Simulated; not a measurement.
Reaction (redistribution): `B[SiH2]CS[SiH3]` + `CC(C)[O][AlH2]` → `BOC(C)C` + `[AlH2][SiH2]CS[SiH3]`

Isolated molecules relaxed with PBE0-D4/def2-TZVP; ΔE leaves out vibrations. CCSD(T)/CBS is the MP2 limit (def2-TZVPP, def2-QZVPP) plus CCSD(T) − MP2 in def2-TZVPP, frozen cores. Functionals use def2-TZVPP. B3LYP here is the variant with VWN-RPA as its local correlation; programs differ in this. Each species was taken in one conformer, which may not be the lowest. Close contacts that the SMILES don't draw, and that count in the energies: S···Al 2.52 Å in `[AlH2][SiH2]CS[SiH3]`.

```tsv
level	ΔE (kJ/mol)
PBE0	-94.5
B3LYP	-72.8
```

(1) What does CCSD(T)/CBS give? (Estimate.)

Largest T1 diagnostic among the species: 0.012.

Results:

(1) The calculation gave: -82.5 kJ/mol. The listed levels differ from it by -12.0, 9.7 kJ/mol.

In def2-TZVPP, CCSD(T) changes the Hartree–Fock value by −31.3 kJ/mol (the triples alone add −7.1 kJ/mol) and MP2 changes it by −31.4 kJ/mol. From PBE to PBE0 (25 % exact exchange), in def2-TZVPP and without D4, ΔE moves by +3.2 kJ/mol.

CCSD(T)/CBS has its own doubt, a few kJ/mol and more with outer-core shells, so smaller differences from it don't rank the levels.

Wall-clock times of runs on species here (14 atoms): PBE0-D4/def2-TZVPP single point (4 runs), 2.9 to 7.5 s each; CCSD(T)/def2-TZVPP single point (4 runs), 3.6 to 20 min each. They ran on 4 threads of Arm Neoverse V1 or Arm Neoverse V2 (where recorded). Some hosts were shared, and the program was a development build.
